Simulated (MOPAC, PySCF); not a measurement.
Mo2O6 started as a ring, neutral singlet in the gas phase. The multiplicity was assumed; other spin states weren't computed. In the def2 sets core potentials replace the inner electrons of Mo.

Z-matrix (Å, degrees):
```
O
Mo 1 1.9135
O 2 1.6839 1 115.64
O 2 1.6839 3 109.63 1 -132.90
Mo 1 1.9136 2 97.35 3 114.97
O 5 1.6839 1 115.64 2 -114.96
O 5 1.6839 6 109.63 1 132.91
O 5 1.9135 6 115.64 7 132.90
```
Charge 0, multiplicity 1.

All levels are single points at this geometry (r2SCAN-D4/def2-SVP); Pople sets use spherical d functions. Orbital energies aren't observables, and empty levels follow the basis.

| level | HOMO (eV) | LUMO (eV) | gap (eV) | dipole (D) | vertical IE, Delta-SCF (eV) |
|---|---|---|---|---|---|
| B3LYP-D3(BJ)/def2-SVP in PySCF | -9.75 | -5.13 | 4.62 | 0.00 | – |
| PBE-D3(BJ)/def2-SVP in PySCF | -8.32 | -5.52 | 2.80 | 0.00 | – |
| TPSSh-D3(BJ)/def2-SVP in PySCF | -9.13 | -5.26 | 3.87 | 0.00 | – |
| B3LYP/6-311+G** (LANL2DZ on Mo) in PySCF | -9.91 | -5.49 | 4.42 | 0.00 | – |
| BP86/6-31G* (LANL2DZ on Mo) in PySCF | -8.35 | -5.68 | 2.68 | 0.00 | – |
| M06-2X/6-31G* (LANL2DZ on Mo) in PySCF | -11.62 | -4.21 | 7.41 | 0.00 | – |
| SVWN5/6-31G* (LANL2DZ on Mo) in PySCF | -8.47 | -5.86 | 2.61 | 0.00 | – |
| AM1 in MOPAC | -13.21 | -3.96 | 9.24 | 0.00 | – |
| PM6 in MOPAC | -11.72 | -3.47 | 8.25 | 0.00 | – |
